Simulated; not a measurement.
Results of a calculation; reference values are marked as such.
All-electron atom: Fr LVIII in [Ar] 3d10 4s2. Code: a radial shooting solver on a logarithmic mesh with Libxc functionals. Model: Dirac Kohn-Sham, PBE, spin-unpolarised, spherical densities, finite nucleus; Fermi nuclear charge, rms radius 5.6951 fm.

Normalised radial functions P(r) = r R(r) (large component), r in bohr:

r,3s1/2,3d3/2,3d5/2
0.0009274,0.4625,0.0002,0.0000
0.001319,0.5828,0.0004,0.0001
0.001875,0.7205,0.0009,0.0003
0.002666,0.8658,0.0019,0.0008
0.003821,0.9993,0.0045,0.0022
0.005434,1.0725,0.0103,0.0059
0.007726,1.0216,0.0239,0.0156
0.01099,0.7590,0.0555,0.0400
0.01562,0.2107,0.1268,0.0987
0.02239,-0.6181,0.2843,0.2357
0.03184,-1.4219,0.5892,0.5131
0.04527,-1.6461,1.1140,1.0100
0.06437,-0.7032,1.8446,1.7311
0.09153,1.2288,2.5366,2.4559
0.1312,2.7509,2.6930,2.6893
0.1865,2.4375,1.9929,2.0543
0.2652,1.0527,0.8990,0.9603
0.3771,0.1918,0.2015,0.2246
0.5363,0.0110,0.0166,0.0196
0.7686,0.0001,0.0003,0.0004

3s1/2: eigenvalue -7696.9 eV, 2 radial nodes at r = 0.0173, 0.0740 bohr, <r> = 0.157 bohr, 90 % of the charge inside 0.231 bohr. 3d3/2: eigenvalue -6245.7 eV, 0 radial nodes, <r> = 0.141 bohr, 90 % of the charge inside 0.218 bohr. 3d5/2: eigenvalue -6098.4 eV, 0 radial nodes, <r> = 0.146 bohr, 90 % of the charge inside 0.224 bohr.

Cost: the calculation behind this took 0.08 s of wall time on one thread (processor not recorded).
